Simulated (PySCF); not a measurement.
Species: C$_{4}$H$_{5}$ (charge -1, singlet). It need not be the lowest isomer of its formula. Whether it binds its extra electron was not tested at this geometry. 
Coordinates optimised at B3LYP-D3(BJ)/def2-TZVP (unnamed code):
```xyz
9

C      1.5379    -0.0051     0.0090
C      0.0601     0.0622    -0.0774
C     -0.9936     0.7136     0.3225
C     -1.1045    -0.8448    -0.2461
H      1.8052    -0.9240     0.5511
H      2.0006    -0.0876    -0.9829
H      1.9780     0.8591     0.5226
H     -1.2837     1.3596     1.1448
H     -1.4989    -0.7628    -1.2838
```
Charge -1, spin multiplicity 1.

Dispersion corrections to the total energy (kcal/mol) from the dftd3 and dftd4 libraries through PySCF: D3(BJ) without and D4 with the three-body term, each with the damping fitted for the functional named.

```tsv
functional	D3(BJ)	D4
BHLYP	-4.52	___
LC-wPBE	-3.12	-4.47
PW6B95	-1.59	-3.56
TPSS	___	-5.50
HSE06	-2.12	-3.10
r2SCAN	-0.94	-1.01
BLYP	-7.28	___
```

Problem. Fill in the missing entries.

Solution. 
- BHLYP, D4: -4.45
- TPSS, D3(BJ): -4.31
- BLYP, D4: -9.19
